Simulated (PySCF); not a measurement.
Mean harmonic wavenumber (cm⁻¹) of eight compounds of closed-shell metals: PBE-D3(BJ) beside PBE0-D3(BJ), computed with PySCF for isolated molecules in the bases named; differences from unrounded values. The eight are the first of their class met in an unordered collection, after screening for sound electronic states; none was chosen by its value. Each level has its own optimised geometry.

```csv
molecule,basis,PBE0-D3(BJ),PBE-D3(BJ),difference
"Al(Me)2(PH2) (C₂H₈AlP), SMILES [CH3][Al]([CH3])[PH2]",def2-SVP,1286,1246,-40
"Ga(OH)3(OH2) (GaH5O4), SMILES O.[OH][Ga]([OH])[OH] (of its parts, which are bonded in the computed structure), neutral, multiplicity 1",def2-SVP,1210,1165,-46
"CH5NOZn, SMILES C[O][Zn][NH2]",def2-SVP,1378,1333,-45
"Al(Cl)2(OMe) (CH₃AlCl₂O), SMILES C[O][Al]([Cl])[Cl]",def2-SVP,1113,1075,-38
"GaFClBr, SMILES [Br][Ga]([F])[Cl]",def2-SVP,321,306,-15
"Zn(OH)(OSiH3) (H4O2SiZn), SMILES [OH][Zn][O][SiH3]",def2-SVP,1021,987,-34
"Mg(iPr)(OH) (C₃H₈MgO), SMILES C[CH](C)[Mg][OH]",def2-SVP,1387,1339,-48
"CH3AlCl2S, SMILES C[S][Al]([Cl])[Cl]",def2-SVP,1043,1009,-34
```

PBE-D3(BJ) lies below PBE0-D3(BJ) in 8 and above it in 0 of the eight; the mean signed difference is -38 and the largest -48 cm⁻¹.
